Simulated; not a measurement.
All-electron atom: Rf IV in [Rn] 5f14 7s1 (the NIST ground configuration). Calculated with a radial shooting solver on a logarithmic mesh with Libxc functionals: Dirac Kohn-Sham, PBE, spin-unpolarised, spherical densities, point nucleus.

Spin-orbit splittings of the eigenvalues, e(l+1/2) - e(l-1/2), with zeta = 2 splitting/(2l+1) and mean radii in bohr:

shell,occ.,splitting (eV),zeta (eV),<r> j=l-1/2,<r> j=l+1/2
2p,6,7211,4807,0.03659,0.04864
3p,6,1714,1143,0.1129,0.1344
3d,10,317.4,126.9,0.1151,0.1211
4p,6,473.5,315.7,0.2574,0.2977
4d,10,81.64,32.66,0.2904,0.3016
4f,14,23.20,6.628,0.2827,0.2880
5p,6,126.8,84.55,0.5390,0.6225
5d,10,18.45,7.380,0.6733,0.7009
5f,14,3.001,0.8573,0.9225,0.9502
6p,6,21.01,14.01,1.251,1.504
6d,0,1.501,0.6005,2.068,2.173
7p,0,3.219,2.146,3.122,3.594

Cost: the calculation behind this took 0.32 s (wall time) on one thread (processor not recorded).
